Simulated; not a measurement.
`NC1=C[SiH2]O1`, relaxed with RKS PBE-D4/def2-SVP from a rough embedded geometry. The force threshold is 0.03 eV/Å; the program also tests the step.

Total charge 0; spin multiplicity 1.

Start:

```xyz
10

N     0.539   -1.580   -0.755
C     0.188   -0.485   -0.277
C    -0.694   -0.150    0.686
Si   -0.152    1.655    0.451
O     0.710    0.667   -0.612
H     0.116   -2.503   -0.547
H     1.226   -1.663   -1.540
H    -1.353   -0.637    1.307
H    -1.210    2.496   -0.238
H     0.630    2.199    1.526
```

```csv
step,energy (eV),largest force (eV/Å),largest move (Å)
1,-13551.1232,7.254,0.000
2,-13552.3518,2.310,0.181
3,-13552.5592,0.549,0.072
4,-13552.5813,0.204,0.032
5,-13552.5842,0.234,0.031
6,-13552.5895,0.132,0.060
7,-13552.5913,0.077,0.025
8,-13552.5917,0.028,0.013
```

End:

```xyz
10

N     0.634   -1.641   -0.724
C     0.184   -0.469   -0.197
C    -0.756   -0.150    0.768
Si   -0.224    1.570    0.469
O     0.804    0.671   -0.671
H     0.074   -2.479   -0.584
H     1.164   -1.581   -1.593
H    -1.411   -0.810    1.342
H    -1.091    2.559   -0.263
H     0.623    2.331    1.454
```

Run time 9.5 s (4 threads of a server CPU on a shared host); peak host memory 0.17 GiB.

Hardware used for the timed runs behind this: 4 threads of virtual AMD Turin. The machines were shared, and the program was a development build.
